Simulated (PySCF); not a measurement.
**Checking a proposed structure**

A compound C₅H₁₃OPSi gives the data below (simulated from a calculation) and was assigned the structure `[SiH3]CP1CCOCC1`.

$^{13}$C{$^{1}$H} NMR (computed): δ 143.1 (CH), 133.0 (CH), 71.5 (CH2), 28.5 (CH2), 11.9 (CH3).

$^{1}$H NMR (400 MHz, computed): δ 6.22 (m, 1H), 5.78 (m, 1H), 5.45 (m, 2H), 4.28 (d, 2H), 2.21 (m, 2H), 1.15 (t, 3H), 0.92 (m, 2H).

PySCF calculation with shieldings: GIAO PBE0/pcSseg-1 and GFN2-xTB geometry; no solvent model, one conformer, averaged over atoms made equivalent by symmetry, fast rotation or ring inversion, non-relativistic Hamiltonian.

Chemical shifts δ = σref − σ; $^{1}$H (σ = 31.72 ppm), $^{13}$C (σ = 186.93 ppm) vs TMS, all at this level.

(1) Compare with the shifts computed for the proposed structure, pairing carbons in order of shift.

(2) Which isomer fits?

Results:

(1) Numbering as in the mapped SMILES `[SiH3:1][CH2:2][P:3]1[CH2:4][CH2:5][O:6][CH2:7][CH2:8]1` (H(Xn): hydrogen on atom n).

| atom | computed for proposal | given list | difference |
| --- | --- | --- | --- |
| C5 | 70.6 | 143.1 | -72.5 |
| C7 | 70.6 | 133.0 | -62.4 |
| C4 | 36.1 | 71.5 | -35.4 |
| C8 | 36.1 | 28.5 | +7.6 |
| C2 | 14.3 | 11.9 | +2.4 |

The rms difference is 45.8 ppm and the largest -72.5 ppm at C5 (sp3 CH2 bonded to O). The proposal also would give 3 carbon signals, not 5. The carbon types in order of shift don't match either: CH2, CH2, CH2, CH2, CH2 for the proposal against CH, CH, CH2, CH2, CH3 in the data. The proposal doesn't fit.

(2) `CC/C=C/CO[SiH2]P`.

δC 143.1, 133.0: alkene CH; as expected for a trigonal carbon in a double bond. δC 71.5: allylic sp3 CH2 bonded to O; the inductive effect lowers its shielding. δH 4.28: hydrogen on an allylic sp3 CH2 bonded to O; its carbon carries O, which withdraws density. δH 2.21: hydrogen on an allylic sp3 CH2; allylic position.

Other isomers checked: C[SiH2]P1CCOCC1 (rms 47.9 ppm).

The data come from this structure; uniqueness wasn't tested.

Splittings by $^{31}$P in the carbon and heteronuclear signals aren't shown, as no couplings were computed. Shifts are as computed. Against solution values, carbons near 30 ppm lie about +3 ppm off and those near 130 ppm about +5 ppm. Of 1211 compounds with measured shifts, 218 miss one by over three times the rms of a fit or turn the order of signals round; such compounds aren't used in these exercises. No couplings were computed; multiplicities are counted from neighbouring protons, with m where these are inequivalent, close in shift, in a saturated or five-membered ring or joined by F or P, and br s for small geminal =CH2 splittings.

Time and hardware: 3 timed runs behind this (PBE0/pcSseg-1 NMR shielding; inputs of 21 atoms) needed 40 s to 1.9 min of wall time each, on one thread of Arm Neoverse V1 or Intel Xeon at 2.5 GHz. The hosts were shared, so the times are rough.
